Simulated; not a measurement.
Ionisation of the radon ion Rn14+, [Xe] 4f14 5d4, to [Xe] 4f14 5d3 as the strength of local exchange is varied. Method: scalar-relativistic Kohn-Sham, Slater X-alpha exchange (alpha = 2/3 is LDA exchange), no correlation, spin-polarised, spherical densities, finite nucleus; open shells are filled with parallel spins first (spin-orbit coupling, left out, can overturn this in heavy ions); Fermi nuclear charge, rms radius 5.6915 fm; computed with a radial shooting solver on a logarithmic mesh with Libxc functionals.

\begin{tabular}{lrrrrr}
alpha & E(Rn14+) (hartree) & exchange (hartree) & IE (eV) & -e of the level emptied (eV) & <r> of it (bohr) \\ \hline
0.596 & -23423.8935 & -347.4311 & 287.93 & 276.39 (5d) & 0.9488 \\
0.622 & -23439.1598 & -362.8086 & 289.19 & 277.65 (5d) & 0.9469 \\
0.667 & -23465.6041 & -389.4671 & 291.37 & 279.83 (5d) & 0.9435 \\
0.769 & -23525.6481 & -450.0982 & 296.36 & 284.82 (5d) & 0.9360 \\
0.829 & -23561.0352 & -485.8964 & 299.31 & 287.77 (5d) & 0.9316 \\
0.862 & -23580.5193 & -505.6273 & 300.94 & 289.40 (5d) & 0.9293 \\
\end{tabular}

NIST Atomic Spectra Database: 293 +/- 3 eV (theoretical). The Delta-SCF value meets it near alpha = 0.70. Open shells are spherical and high-spin; term and fine-structure splittings are not resolved. Spin-orbit splitting is averaged out at the scalar-relativistic level.

Run times: 12 timed runs behind this took 0.23 to 0.24 s of wall time each (median 0.23 s), on one thread (processor not recorded).
